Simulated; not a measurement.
Values are calculated unless marked as measured or tabulated.
Ga, 31 electrons, occupied as [Ar] 3d10 4s2 4p1.

Level of theory: scalar-relativistic Kohn-Sham, exchange-only PBE, spin-polarised, spherical densities, finite nucleus; open shells are filled with parallel spins first; Fermi nuclear charge, rms radius 3.9973 fm (a radial shooting solver on a logarithmic mesh with Libxc functionals).

Energy parts (eV):
| part | energy |
|---|---|
| total | -52857.740 |
| kinetic | 53791.769 |
| electron-nucleus | -127446.220 |
| Hartree | 22810.020 |
| exchange | -2013.309 |

Orbitals (lengths in bohr, moments of r in powers of bohr):
orbital  occ.  eigenvalue (eV)       <r^4>
1s up       1        -10230.03  0.00002599
1s down     1        -10230.01  0.00002599
2s down     1        -1261.435    0.005436
2s up       1        -1261.429    0.005436
2p up       3        -1098.075    0.004006
2p down     3        -1098.071    0.004006
3s up       1        -146.9521      0.3920
3s down     1        -146.9472      0.3915
3p up       3         -97.7458      0.5235
3p down     3         -97.7349      0.5221
3d up       5         -18.1624       2.119
3d down     5         -18.0988       2.016
4s up       1          -8.5964       75.71
4s down     1          -7.7827       74.16
4p up       1          -2.4071       508.8
4p down     0          -1.5192       595.5

The highest occupied level is 4p up at -2.407 eV. The spin density at the nucleus is -0.5501 e/bohr^3 (1s -0.0310, 2s 0.0276, 3s -0.0162, 4s -0.5305). The electron density at the nucleus is 2.856e+04 e/bohr^3 (large components only). Summed over all electrons, <r^2> = 41.95 bohr^2, which gives a Langevin (diamagnetic) susceptibility term of -33.2 x 10^-6 cm^3/mol. The density falls to 0.001 e/bohr^3 at r = 4.45 bohr. For comparison, the ionisation energy in NIST's Atomic Spectra Database is 5.999 eV (measured). In exact Kohn-Sham theory the highest level is minus the ionisation energy, but local and semilocal functionals leave it too shallow, through self-interaction and a potential that decays too fast; potentials with the right tail come closer. Spin moment in Bohr magnetons: 1.

Run time: the run behind this took 0.28 s on one thread (processor not recorded).
